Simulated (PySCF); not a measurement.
Excitation energy of Rn by level of theory

Rn [Rn] (1S) → Rn [Xe] 4f14 5d10 6s2 6p5 6d1 (high-spin determinant), as a difference of total energies. Computed with PySCF 2.14 in aug-cc-pVTZ-PP with ECP60MDF, with scalar relativity through the core potential. Correlated levels: valence: 5s2 5p6 5d10 frozen. The calculations carry no spin-orbit coupling.

| method | excitation energy (eV) |
| --- | --- |
| UHF | 9.689 |
| LDA | 9.996 |
| PBE | 9.724 |
| PBE0 | 9.886 |
| r2SCAN | 9.946 |
| r2SCANh | 9.971 |
| BP86 | 9.751 |
| M06 | 9.662 |
| HSE06 | 9.864 |
| MP2 (valence) | 10.150 |
| SCS-MP2 (valence) | 10.168 |

Task: How much does correlation contribute at MP2 (valence)?

Result: 10.150 − (9.689) = 0.461 eV, measured against UHF.

The promoted electron is Rydberg-like, and one or two diffuse shells describe it only roughly, which tends to raise the upper state.

In the upper state the promoted electron has a positive orbital energy at LDA, PBE, r2SCAN, r2SCANh, BP86, M06, HSE06, so the basis confines it.

One determinant can mix LS terms or lose the atom's symmetry, so its energy needn't be that of a pure term.
